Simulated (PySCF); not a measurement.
In2(mu-F)2(Cl)4 (Cl₄F₂In₂), SMILES [In]([Cl])([F])[Cl].[Cl][In]([F])[Cl] (of the two monomers; the molecule is their bridged dimer), neutral, multiplicity 1.

Geometry optimised at PBE0-D3(BJ)/def2-SVP. The isomer is the one that the SMILES or the coordinates give; other isomers of the formula were not compared. The def2 effective core potentials stand for the cores of In; spin–orbit coupling is left out.

Level of theory: TDA-CAM-B3LYP/def2-SVPD in PySCF 2.14.0.

Vertical excitations. Gas-phase values at a fixed geometry. State labels are in the subgroup D2h.

### Question
List the lowest excited states. (The exact figures need the calculation; the answer reports its results.)

### Answer

```csv
state,symmetry,energy (eV),λ (nm),f,main pairs
S1,B3g,5.35,232,0.000,"HOMO→LUMO 73 %, HOMO−1→LUMO+1 24 %"
S2,B1g,5.37,231,0.000,"HOMO−2→LUMO 72 %, HOMO−3→LUMO+1 26 %"
S3,Au,5.37,231,0.000,"HOMO−3→LUMO 71 %, HOMO−2→LUMO+1 26 %"
S4,B2u,5.38,231,0.031,"HOMO−1→LUMO 71 %, HOMO→LUMO+1 25 %"
S5,B1u,5.51,225,0.106,"HOMO−4→LUMO 73 %, HOMO−6→LUMO+1 24 %"
S6,Ag,5.58,222,0.000,"HOMO−6→LUMO 70 %, HOMO−4→LUMO+1 27 %"
T1,B3g,4.91,252,0,"HOMO→LUMO 67 %, HOMO−1→LUMO+1 29 %"
T2,B2u,4.93,252,0,"HOMO−1→LUMO 65 %, HOMO→LUMO+1 31 %"
```
Triplets are in the Tamm–Dancoff approximation.
